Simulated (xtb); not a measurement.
xtb input (GFN2-xTB):

```bash
xtb mol.xyz --gfn 2 --ohess tight --chrg -1 --uhf 0
```
mol.xyz:
```
3

S     -1.43610871     0.25995784     0.40891010
S      0.37731519     0.31224808    -0.55443567
H      1.01397428    -0.61444504     0.20974563
```

Output:

```
-----------------------------------------------------------
     |                   =====================                   |
     |                           x T B                           |
     |                   =====================                   |
     |                         S. Grimme                         |
     |          Mulliken Center for Theoretical Chemistry        |
     |                    University of Bonn                     |
      -----------------------------------------------------------

   xtb is free software: you can redistribute it and/or modify it under
   the terms of the GNU Lesser General Public License as published by
   the Free Software Foundation, either version 3 of the License, or
   (at your option) any later version.

   xtb is distributed in the hope that it will be useful,
   but WITHOUT ANY WARRANTY; without even the implied warranty of
   MERCHANTABILITY or FITNESS FOR A PARTICULAR PURPOSE.  See the
   GNU Lesser General Public License for more details.

   Cite this work as:
   * C. Bannwarth, E. Caldeweyher, S. Ehlert, A. Hansen, P. Pracht,
     J. Seibert, S. Spicher, S. Grimme, WIREs Comput. Mol. Sci., 2020, 11,
     e01493. DOI: 10.1002/wcms.1493

   for GFN2-xTB:
   * C. Bannwarth, S. Ehlert and S. Grimme., J. Chem. Theory Comput., 2019,
     15, 1652-1671. DOI: 10.1021/acs.jctc.8b01176
   for GFN1-xTB:
   * S. Grimme, C. Bannwarth, P. Shushkov, J. Chem. Theory Comput., 2017,
     13, 1989-2009. DOI: 10.1021/acs.jctc.7b00118
   for GFN0-xTB:
   * P. Pracht, E. Caldeweyher, S. Ehlert, S. Grimme, ChemRxiv, 2019, preprint.
     DOI: 10.26434/chemrxiv.8326202.v1
   for GFN-FF:
   * S. Spicher and S. Grimme, Angew. Chem. Int. Ed., 2020, 59, 15665-15673.
     DOI: 10.1002/anie.202004239

   for ALPB and GBSA implicit solvation:
   * S. Ehlert, M. Stahn, S. Spicher, S. Grimme, J. Chem. Theory Comput.,
     2021, 17, 4250-4261. DOI: 10.1021/acs.jctc.1c00471

   for ddCOSMO and CPCM-X implicit solvation:
   * M. Stahn, S. Ehlert, S. Grimme, J. Phys. Chem. A,
     2023, XX, XXXX-XXXX. DOI: 10.1021/acs.jpca.3c04382

   for DFT-D4:
   * E. Caldeweyher, C. Bannwarth and S. Grimme, J. Chem. Phys., 2017,
     147, 034112. DOI: 10.1063/1.4993215
   * E. Caldeweyher, S. Ehlert, A. Hansen, H. Neugebauer, S. Spicher,
     C. Bannwarth and S. Grimme, J. Chem. Phys., 2019, 150, 154122.
     DOI: 10.1063/1.5090222
   * E. Caldeweyher, J.-M. Mewes, S. Ehlert and S. Grimme, Phys. Chem. Chem. Phys.
     2020, 22, 8499-8512. DOI: 10.1039/D0CP00502A

   for sTDA-xTB:
   * S. Grimme and C. Bannwarth, J. Chem. Phys., 2016, 145, 054103.
     DOI: 10.1063/1.4959605

   in the mass-spec context:
   * V. Asgeirsson, C. Bauer and S. Grimme, Chem. Sci., 2017, 8, 4879.
[...]
 q only:        1.866      -0.706      -0.100
   full:        1.987      -0.810      -0.039       5.455
molecular quadrupole (traceless):
                xx          xy          yy          xz          yz          zz
 q only:       -4.593       0.912       2.757       2.712      -0.142       1.837
  q+dip:       -6.861       0.632       4.550       5.048      -0.026       2.311
   full:       -5.956       0.293       3.935       4.407      -0.514       2.021

           -------------------------------------------------
          |                Geometry Summary                 |
           -------------------------------------------------

      molecular mass/u    :       65.1375156
   center of mass at/Å    :       -0.5166184       0.2718184      -0.0624535
  moments of inertia/u·Å² :        0.1702032E+01   0.6798942E+02   0.6969145E+02
rotational constants/cm⁻¹ :        0.9904415E+01   0.2479449E+00   0.2418895E+00

 * 2 selected distances

     #   Z          #   Z                                           value/Å
     1  16 S        2  16 S                                       2.0342925 (max)
     2  16 S        3   1 H                                       1.3495824 (min)

 * 2 distinct bonds (by element types)

   Z      Z             #   av. dist./Å        max./Å        min./Å
   1 H   16 S           1     1.3495824     1.3495824     1.3495824
  16 S   16 S           1     2.0342925     2.0342925     2.0342925

           -------------------------------------------------
          |               Frequency Printout                |
           -------------------------------------------------
 projected vibrational frequencies (cm⁻¹)
eigval :       -0.00    -0.00    -0.00    -0.00     0.00     0.00
eigval :      504.55   750.73  2189.07
 reduced masses (amu)
   1:  9.08   2: 30.75   3: 31.99   4: 31.78   5: 31.51   6: 23.79   7: 31.96   8:  2.52
   9:  2.03
 IR intensities (km·mol⁻¹)
   1: 20.33   2:  7.04   3:  9.60   4: 19.17   5: 11.89   6: 13.96   7:  1.18   8: 10.59
   9:283.57
 Raman intensities (Ä⁴*amu⁻¹)
   1:  0.00   2:  0.00   3:  0.00   4:  0.00   5:  0.00   6:  0.00   7:  0.00   8:  0.00
   9:  0.00
 output can be read by thermo (or use thermo option).
 writing <g98.out> molden fake output.
 recommended (thermochemical) frequency scaling factor: 1.0
           -------------------------------------------------
          |             Thermodynamic Functions             |
           -------------------------------------------------

cs  symmetry found (for desy threshold:  0.10E+00) used in thermo

          ...................................................
          :                      SETUP                      :
          :.................................................:
          :  # frequencies                           3      :
          :  # imaginary freq.                       0      :
          :  linear?                             false      :
          :  only rotor calc.                    false      :
          :  symmetry                               cs      :
          :  rotational number                       1      :
          :  scaling factor                  1.0000000      :
          :  rotor cutoff                   50.0000000 cm⁻¹ :
          :  imag. cutoff                  -20.0000000 cm⁻¹ :
          :.................................................:

    mode    ω/cm⁻¹     T·S(HO)/kcal·mol⁻¹    T·S(FR)/kcal·mol⁻¹   T·S(vib)
   ------------------------------------------------------------------------
   ------------------------------------------------------------------------
Note: The following floating-point exceptions are signalling: IEEE_DENORMAL
normal termination of xtb

   temp. (K)  partition function   enthalpy   heat capacity  entropy
                                   cal/mol     cal/K/mol   cal/K/mol   J/K/mol
 298.15  VIB   1.13                  197.598      1.981      0.899
         ROT  0.686E+04              888.752      2.981     20.535
         INT  0.773E+04             1086.350      4.962     21.434
         TR   0.509E+27             1481.254      4.968     38.423
         TOT                        2567.6041     9.9301    59.8570   250.4417

       T/K    H(0)-H(T)+PV         H(T)/Eh          T*S/Eh         G(T)/Eh
   ------------------------------------------------------------------------
    298.15    0.409174E-02    0.119385E-01    0.284400E-01   -0.165015E-01
   ------------------------------------------------------------------------

         :::::::::::::::::::::::::::::::::::::::::::::::::::::
         ::                  THERMODYNAMIC                  ::
         :::::::::::::::::::::::::::::::::::::::::::::::::::::
         :: total free energy          -7.251478986949 Eh   ::
         ::.................................................::
         :: total energy               -7.234977525537 Eh   ::
         :: zero point energy           0.007846796191 Eh   ::
         :: G(RRHO) w/o ZPVE           -0.024348257602 Eh   ::
         :: G(RRHO) contrib.           -0.016501461412 Eh   ::
         :::::::::::::::::::::::::::::::::::::::::::::::::::::

optimized geometry written to: xtbopt.xyz

           -------------------------------------------------
          | TOTAL ENERGY               -7.234977525537 Eh   |
          | TOTAL ENTHALPY             -7.223038991718 Eh   |
          | TOTAL FREE ENERGY          -7.251478986949 Eh   |
          | GRADIENT NORM               0.000028210004 Eh/α |
          | HOMO-LUMO GAP               2.433476903762 eV   |
           -------------------------------------------------

------------------------------------------------------------------------
------------------------------------------------------------------------
 total:
 SCF:
 ANC optimizer:
 analytical hessian:
```
